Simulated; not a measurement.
U, 92 electrons, occupied as [Rn] 5f4 6d1 7p1 (not the ground configuration).

Calculated with a radial shooting solver on a logarithmic mesh with Libxc functionals: Dirac Kohn-Sham, PBEsol, spin-unpolarised, spherical densities, finite nucleus; open shells fill j = l - 1/2 first; Fermi nuclear charge, rms radius 5.8571 fm.

Energy parts (hartree):
| part | energy |
|---|---|
| total | -28057.8745 |
| kinetic | 34302.8349 |
| electron-nucleus | -72373.0654 |
| Hartree | 10484.0169 |
| exchange-correlation | -471.6610 |

Orbitals (lengths in bohr, moments of r in powers of bohr; r(max) is where P^2 peaks):
| orbital | occ. | eigenvalue (hartree) | r(max) |
|---|---|---|---|
| 1s1/2 | 2 | -4248.403 | 0.008134 |
| 2s1/2 | 2 | -793.4096 | 0.04859 |
| 2p1/2 | 2 | -765.9597 | 0.03465 |
| 2p3/2 | 4 | -625.4026 | 0.04358 |
| 3s1/2 | 2 | -200.1584 | 0.1371 |
| 3p1/2 | 2 | -187.4777 | 0.1268 |
| 3p3/2 | 4 | -155.0977 | 0.1446 |
| 3d3/2 | 4 | -134.6752 | 0.1112 |
| 3d5/2 | 6 | -128.1006 | 0.1159 |
| 4s1/2 | 2 | -50.86269 | 0.3052 |
| 4p1/2 | 2 | -45.11351 | 0.3010 |
| 4p3/2 | 4 | -36.66929 | 0.3355 |
| 4d3/2 | 4 | -27.42041 | 0.3232 |
| 4d5/2 | 6 | -25.86651 | 0.3332 |
| 4f5/2 | 6 | -13.70908 | 0.2834 |
| 4f7/2 | 8 | -13.30433 | 0.2877 |
| 5s1/2 | 2 | -11.17893 | 0.6345 |
| 5p1/2 | 2 | -8.94153 | 0.6527 |
| 5p3/2 | 4 | -6.94406 | 0.7249 |
| 5d3/2 | 4 | -3.65583 | 0.7847 |
| 5d5/2 | 6 | -3.36091 | 0.8086 |
| 5f5/2 | 4 | -0.04369 | 1.070 |
| 5f7/2 | 0 | -0.01727 | 1.095 |
| 6s1/2 | 2 | -1.65616 | 1.360 |
| 6p1/2 | 2 | -1.02299 | 1.489 |
| 6p3/2 | 4 | -0.71316 | 1.694 |
| 6d3/2 | 1 | -0.07937 | 2.471 |
| 6d5/2 | 0 | -0.06536 | 2.627 |
| 7p1/2 | 1 | -0.06455 | 4.814 |
| 7p3/2 | 0 | -0.04717 | 5.603 |

The highest occupied level is 5f5/2 at -1.189 eV. The configuration is held as typed, so some empty levels lie below it. The density falls to 0.001 e/bohr^3 at r = 5.24 bohr. The electron density at the nucleus is 6.126e+06 e/bohr^3. Summed over all electrons, <r^2> = 115.2 bohr^2, which gives a Langevin (diamagnetic) susceptibility term of -91.2 x 10^-6 cm^3/mol.

The calculation behind this took 0.21 s of wall time on one thread (processor not recorded).
